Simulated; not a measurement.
Species: Np XXXIX. Configuration: [Kr] 4d10 4f9. Calculated with a radial shooting solver on a logarithmic mesh with Libxc functionals: scalar-relativistic Kohn-Sham, exchange-only LDA, spin-polarised, spherical densities, point nucleus; open shells are filled with parallel spins first (spin-orbit coupling, left out, can overturn this in heavy ions).

Normalised radial functions P(r) = r R(r), r in bohr:

r          4s down  4d down  4f down
0.0006843   0.2476   0.0000   0.0000
0.0009808   0.3113   0.0001   0.0000
0.001417    0.3869   0.0002   0.0000
0.002031    0.4670   0.0004   0.0000
0.002911    0.5434   0.0011   0.0000
0.004173    0.5962   0.0028   0.0000
0.006029    0.5914   0.0074   0.0001
0.008642    0.4814   0.0186   0.0003
0.01239     0.2190   0.0458   0.0010
0.01775    -0.2039   0.1081   0.0035
0.02565    -0.6879   0.2440   0.0124
0.03677    -0.9081   0.4907   0.0402
0.0527     -0.4874   0.8532   0.1192
0.07554     0.5717   1.1800   0.3144
0.1083      1.3128   1.0689   0.7083
0.1564      0.4094   0.0907   1.3109
0.2242     -1.5194  -1.3390   1.8215
0.3214     -2.1061  -1.9685   1.7881
0.4606     -1.0469  -1.2839   1.1194
0.6656     -0.1817  -0.3536   0.3622
0.954      -0.0088  -0.0332   0.0471

4s down: eigenvalue -2730.9 eV, 3 radial nodes at r = 0.0151, 0.0632, 0.169 bohr, <r> = 0.307 bohr, 90 % of the charge inside 0.437 bohr. 4d down: eigenvalue -2017.3 eV, 1 radial node at r = 0.160 bohr, <r> = 0.333 bohr, 90 % of the charge inside 0.488 bohr. 4f down: eigenvalue -1662.2 eV, 0 radial nodes, <r> = 0.315 bohr, 90 % of the charge inside 0.476 bohr.

The run behind this took 0.22 s of wall time on one thread (processor not recorded).
